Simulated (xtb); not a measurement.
The aim was a calculation of F4Nb (SMILES [F][Nb+]([F])([F])[F]), charge +1, singlet, geometry from GFN2-xTB (such geometries of metal compounds can be far from the true shape) (the multiplicity is a formal guess), atoms displaced at random by about 0.06 Å a coordinate with GFN2-xTB (xtb).

Input for xtb:
```
$ xtb mol.xyz --gfn 2 --chrg 1 --uhf 0 --opt --cycles 2 --json

# file mol.xyz
5

Nb    -0.05415581    -0.00627842     0.07051145
F      1.17056083     0.81390297    -0.99007496
F      0.89592584    -1.14657022     1.16932167
F     -1.04003435    -0.90107694    -0.97653376
F     -0.87514975     1.12657853     0.89804293
```

What the program printed (banner, timings and long lists left out):

```
     2   9 F        0.671     0.091     8.638     3.470
     3   9 F        0.671     0.092     8.635     3.469
     4   9 F        0.671     0.091     8.643     3.470
     5   9 F        0.671     0.091     8.645     3.471

 Mol. C6AA /au·bohr⁶  :        871.508472
 Mol. C8AA /au·bohr⁸  :      65458.869565
 Mol. α(0) /au        :         53.087850

Wiberg/Mayer (AO) data.
largest (>0.10) Wiberg bond orders for each atom

 ---------------------------------------------------------------------------
     #   Z sym  total        # sym  WBO       # sym  WBO       # sym  WBO
 ---------------------------------------------------------------------------
     1  41 Nb   6.406 --     5 F    1.605     4 F    1.602     3 F    1.600
                             2 F    1.599
     2   9 F    1.832 --     1 Nb   1.599
     3   9 F    1.833 --     1 Nb   1.600
     4   9 F    1.830 --     1 Nb   1.602
     5   9 F    1.829 --     1 Nb   1.605
 ---------------------------------------------------------------------------

Topologies differ in total number of bonds
Writing topology from bond orders to xtbtopo.mol

molecular dipole:
                 x           y           z       tot (Debye)
 q only:       -0.000      -0.030       0.076
   full:       -0.103       0.009       0.103       0.370
molecular quadrupole (traceless):
                xx          xy          yy          xz          yz          zz
 q only:       -0.030      -0.010       0.021      -0.007       0.033       0.010
  q+dip:       -0.027      -0.029       0.021      -0.022       0.086       0.006
   full:        0.019      -0.009      -0.022      -0.003      -0.014       0.003

optimized geometry written to: xtbopt.xyz

           -------------------------------------------------
          | TOTAL ENERGY              -20.380293798968 Eh   |
          | GRADIENT NORM               0.016681702883 Eh/α |
          | HOMO-LUMO GAP               4.673140433502 eV   |
           -------------------------------------------------

normal termination of xtb
```

What went wrong, and how is it mended?

--cycles 2 stops the optimiser early. The run doesn't converge: `*** FAILED TO CONVERGE GEOMETRY OPTIMIZATION IN 2 ITERATIONS ***`. Mend: leave the default.
```diff
-$ xtb mol.xyz --gfn 2 --chrg 1 --uhf 0 --opt --cycles 2 --json
+$ xtb mol.xyz --gfn 2 --chrg 1 --uhf 0 --opt --json
```
The mended run converges to -20.38080 Eh.
